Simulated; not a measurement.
Program: an electronic-structure code. Geometries: PBE0-D4/def2-TZVP. ΔE: electronic, gas phase. CCSD(T)/CBS adds triple-zeta CCSD(T) − MP2 to the extrapolated MP2 energy (def2 sets, frozen cores). Scalar relativity is left out up to krypton. One conformer a species, not always the lowest.

Consider the formal exchange of groups at a C–C bond: `BNCCN` + `[ZnH2]` → `N[CH2][ZnH]` + `BNC`.

`BNCCN`:

Cartesian coordinates in Å:
```
B -1.069 -0.411 -2.114
N -0.808 -0.131 -0.787
C 0.244 0.703 -0.258
C 0.991 0.001 0.862
N 0.063 -0.337 1.932
H -1.977 -1.143 -2.385
H -0.378 0.084 -2.961
H -1.353 -0.553 -0.047
H -0.172 1.643 0.130
H 0.928 0.964 -1.068
H 1.411 -0.930 0.472
H 1.833 0.632 1.183
H -0.178 0.486 2.472
H 0.467 -1.007 2.572
```

`[ZnH2]`:

```xyz
3

Zn    0.000    0.000    0.000
H     0.081   -1.417    0.608
H    -0.081    1.417   -0.608
```

`N[CH2][ZnH]`:

```xyz
8

N     0.422    0.942    0.692
C     0.076   -0.433    0.318
Zn   -0.399   -0.523   -1.584
H    -0.382    1.551    0.628
H     0.740    0.990    1.654
H    -0.684   -0.903    0.960
H     0.977   -1.049    0.421
H    -0.751   -0.576   -3.089
```

`BNC`:

Cartesian coordinates in Å:
```
B 1.137 -0.523 0.645
N 0.001 0.244 0.465
C -0.850 0.275 -0.702
H 1.489 -1.255 -0.237
H 1.736 -0.434 1.678
H -0.298 0.861 1.205
H -0.456 -0.417 -1.446
H -1.874 -0.025 -0.461
H -0.885 1.274 -1.147
```

```csv
species,HF/def2-QZVPP energy (Eh)
`BNCCN`,-214.67845
`[ZnH2]`,-1778.97153
`N[CH2][ZnH]`,-1873.06700
`BNC`,-120.57397
```

Q: Work out ΔE.

A: ΔE = (-1873.06700) + (-120.57397) − (-214.67845) − (-1778.97153) = 0.00901 Eh = +23.7 kJ/mol. CCSD(T)/CBS gives +12.7 kJ/mol.

Largest T1 diagnostic among the species: 0.016.

In def2-TZVPP, CCSD(T) changes the Hartree–Fock value by −7.9 kJ/mol (the triples alone add −0.6 kJ/mol) and MP2 changes it by −11.5 kJ/mol. From PBE to PBE0 (25 % exact exchange), in def2-TZVPP and without D4, ΔE moves by +5.6 kJ/mol. The D4 term adds +6.1 kJ/mol with B3LYP and +3.6 kJ/mol with PBE0; it sums over pairs of atoms, weighted by their polarisabilities, and B3LYP, whose exchange is more repulsive, gets the larger term.

B3LYP here is the variant with VWN-RPA as its local correlation; programs differ in this.

Wall times of runs on species here (3 to 14 atoms): PBE0-D4/def2-TZVPP single point (4 runs), 0.75 to 3.7 s each on 2 to 4 threads; PBE0-D4/def2-TZVP relaxation (4 runs), 3.4 to 45 s each on 2 to 4 threads; MP2/def2-QZVPP single point (2 runs), 4.6 to 40 s each on 4 threads; PBE0-D4/def2-TZVP vibrational analysis (3 runs), 9 s to 1.8 min each on 2 to 4 threads; CCSD(T)/def2-TZVPP single point (2 runs), 10 s to 4.2 min each on 4 threads. The processor was Arm Neoverse V2 (where recorded). Some hosts were shared, and the program was a development build.
